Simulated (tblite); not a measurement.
C₄H₇NSi.
Cartesian coordinates in Å at the GFN2-xTB level; atoms count from 1:
```
atom  x, y, z in Å
C1    -2.3765   -0.0267    0.0337
C2    -0.9620   -0.2009   -0.4008
C3     0.0872   -0.2327    0.4130
Si4    1.8655   -0.4399   -0.1426
C5     2.7213    1.1891    0.1985
N6     3.2359    2.1915    0.4056
H7    -2.9863   -0.8552   -0.3265
H8    -2.7856    0.8899   -0.3920
H9    -2.4515    0.0261    1.1173
H10   -0.8208   -0.3021   -1.4701
H11   -0.0931   -0.1270    1.4778
H12    1.9832   -0.6672   -1.5841
H13    2.5782   -1.4444    0.6525
```

Method: GFN2-xTB as coded in tblite; computed harmonic values from a numerical Hessian at the method's own geometry, unscaled. Against measured fundamentals such values can be off by several per cent, at times by over 20. Modes of hydrogen on silicon can be 10 to 20 % off. One conformer, not necessarily the lowest.

Harmonic wavenumbers (cm⁻¹): 30.6, 81.6, 161.9, 195.1, 213.7, 258.6, 331.0, 399.0, 487.9, 570.7, 615.7, 681.1, 717.6, 757.1, 799.2, 989.4, 1003.6, 1033.3, 1103.0, 1243.1, 1305.6, 1398.1, 1471.7, 1478.0, 1682.4, 2242.6, 2259.2, 2354.5, 2995.3, 3010.2, 3017.8, 3035.2, 3048.4.

A = 6605, B = 1234, C = 1096 MHz; mass 97.035 u (most abundant isotopes); point group C1, symmetry number 1.

Task: What is the zero-point energy?

Result: Half the sum of the wavenumbers: 20486 cm⁻¹ = 58.57 kcal/mol.

Task: Entropy at 350 K, 1 bar (ideal gas, RRHO, classical rotation)?

Result: Translation 40.45, rotation 28.46, vibration 27.28: S = 96.2 cal/(mol K).

Task: And Cp and H(350 K) − H(0)?

Result: Cp = 33.89 cal/(mol K), of which vibrations give 25.94 (their classical limit is 33 R = 65.6); H(350 K) − H(0) = 7.61 kcal/mol without the zero-point energy, 4.83 from vibrations.

Task: Which modes carry the vibrational entropy at 350 K?

Result: 30.6 cm⁻¹: 6.11; 81.6 cm⁻¹: 4.17; 161.9 cm⁻¹: 2.83; 195.1 cm⁻¹: 2.48; 213.7 cm⁻¹: 2.31; 258.6 cm⁻¹: 1.96 cal/(mol K); the other 27 give 7.43 together.

Task: What must be added to the electronic energy to get the Gibbs energy at 350 K and 1 bar?

Result: ZPE + [H(350 K) − H(0)] − T·S = 58.57 + 7.61 − 33.67 = 32.51 kcal/mol.

Task: How do the functions run with temperature in this model?

Result: 
| T (K) | S (cal/(mol K)) | Cp (cal/(mol K)) | H − H(0) (kcal/mol) | G − H(0) (kcal/mol) | ln q(vib) |
| --- | --- | --- | --- | --- | --- |
| 150 | 73.8 | 20.4 | 2.13 | -8.94 | 2.69 |
| 250 | 85.9 | 27.5 | 4.53 | -16.94 | 4.77 |
| 298.15 | 91.0 | 30.7 | 5.94 | -21.20 | 5.75 |
| 400 | 100.9 | 36.7 | 9.38 | -30.98 | 7.77 |
| 600 | 117.6 | 45.6 | 17.66 | -52.88 | 11.52 |
| 900 | 137.9 | 54.6 | 32.80 | -91.32 | 16.61 |

q(vib) and H(0) count from the zero-point level.

Task: Blend soft modes into free rotors: weight 1/[1 + (100 cm⁻¹/ν̃)⁴] for the oscillator and the rest for a rotor with moment μB/(μ + B), μ = h/(8π²ν), B = 10⁻⁴⁴ kg m². What vibrational entropy results?

Result: 24.68 cal/(mol K) in place of 27.28, which changes −T·S at 350 K by +0.91 kcal/mol.

Hindered rotation and anharmonicity are outside this model. Other conformers, if any are populated, would add a mixing term that is left out. The structure is chiral; the term R ln 2 for an equal mix with its mirror image is left out.

Run time: the GFN2-xTB harmonic vibrations run behind this (13 atoms in its input) took 0.52 s of wall time on one thread of Arm Neoverse N1. The host was shared with other jobs.
